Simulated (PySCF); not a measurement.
A PySCF script (with the pyscf-properties extension) for the NMR shieldings of SMILES C1[O][Al](/[CH]=C\[O][GeH3])[O]C1, C₄H₉AlGeO₃, on a GFN2-xTB geometry:

```python
import basis_set_exchange as bse
import numpy as np
from pyscf import gto, dft
from pyscf.prop import nmr

atoms = """
Ge   -2.391596    1.001679   -0.442489
O    -2.797655   -0.241650    0.715184
C    -2.202108   -1.389427    1.115982
C    -0.933994   -1.748514    0.940806
Al    0.394269   -0.619494    0.084952
O     1.336183    0.669583    0.687505
C     2.374855    0.992668   -0.199897
C     2.368673    0.011437   -1.424411
O     1.237271   -0.815759   -1.383266
H    -0.929120    1.005594   -0.839553
H    -3.268278    0.723374   -1.632166
H    -2.812743    2.234176    0.293571
H    -2.925373   -2.013347    1.640394
H    -0.662253   -2.714752    1.351627
H     3.331710    0.924009    0.327135
H     2.239600    2.022395   -0.547651
H     2.365963    0.579087   -2.360891
H     3.265837   -0.614741   -1.397527
"""
names = dict.fromkeys(["Ge", "O", "C", "Al", "H"], "pcSseg-1")
basis = {el: gto.basis.parse(bse.get_basis(n, elements=[el], fmt="nwchem")) for el, n in names.items()}
mol = gto.M(atom=atoms, basis=basis, charge=0, verbose=0)
mf = dft.RKS(mol, xc="PBE0")
mf.grids.level = 2
mf.grids.alignment = dft.numint.BLKSIZE   # the property module wants whole blocks of grid points
mf.conv_tol = 1e-9
mf.kernel()

calc = nmr.RKS(mf)   # GIAO
C = mf.mo_coeff
Co = C[:, mf.mo_occ > 0]
resp = mf.gen_response(singlet=True, hermi=2)
def vind(x):   # induced exchange potential for any number of trial vectors
    d = np.einsum("pi,xij,qj->xpq", C, 2 * x.reshape(-1, C.shape[1], Co.shape[1]), Co, optimize=True)
    return np.einsum("xpq,pi,qj->xij", resp(d - d.transpose(0, 2, 1)), C, Co, optimize=True).ravel()
mo1, _ = nmr.rhf.solve_mo1(calc, with_cphf=vind)
sigma = calc.kernel(mo1)
for i, s in enumerate(sigma):   # ppm
    w = np.linalg.eigvalsh((s + s.T) / 2)
    print("%2d %-2s iso %8.1f  s11 %8.1f  s22 %8.1f  s33 %8.1f" % (i, mol.atom_pure_symbol(i), w.mean(), *w))
```

Problem. What are the results?

Solution. 
```
 0 Ge iso   1454.3  s11   1299.8  s22   1464.1  s33   1599.2
 1 O  iso    228.7  s11    124.3  s22    260.2  s33    301.7
 2 C  iso     14.9  s11   -114.1  s22     57.9  s33    100.8
 3 C  iso     95.3  s11    -13.0  s22    127.7  s33    171.1
 4 Al iso    412.7  s11    346.9  s22    365.5  s33    525.5
 5 O  iso    289.8  s11    187.5  s22    319.5  s33    362.5
 6 C  iso    120.0  s11     91.9  s22    106.8  s33    161.4
 7 C  iso    120.1  s11     92.1  s22    107.1  s33    161.2
 8 O  iso    292.2  s11    186.6  s22    321.1  s33    368.8
 9 H  iso     25.7  s11     17.1  s22     22.7  s33     37.3
10 H  iso     26.7  s11     20.0  s22     21.7  s33     38.5
11 H  iso     26.8  s11     20.3  s22     21.7  s33     38.3
12 H  iso     24.2  s11     20.3  s22     24.7  s33     27.6
13 H  iso     27.1  s11     25.5  s22     27.6  s33     28.1
14 H  iso     27.4  s11     23.1  s22     25.5  s33     33.6
15 H  iso     27.4  s11     23.1  s22     25.7  s33     33.4
16 H  iso     27.4  s11     23.6  s22     25.5  s33     33.2
17 H  iso     27.4  s11     22.5  s22     25.7  s33     34.0
```

These numbers come from an equivalent density-fitted implementation of the same equations, which agrees with the script to about 0.01 ppm for H and up to a few tenths of a ppm for heavy atoms, so last digits may differ.

Relativistic effects, spin–orbit coupling among them, are left out; they matter for Ge and for the light atoms bonded to it.

Size and cost of the density-fitted run: 229 basis functions, 70 s wall time on 1 thread of an Arm Neoverse V1, shared host; peak memory 1 GiB.
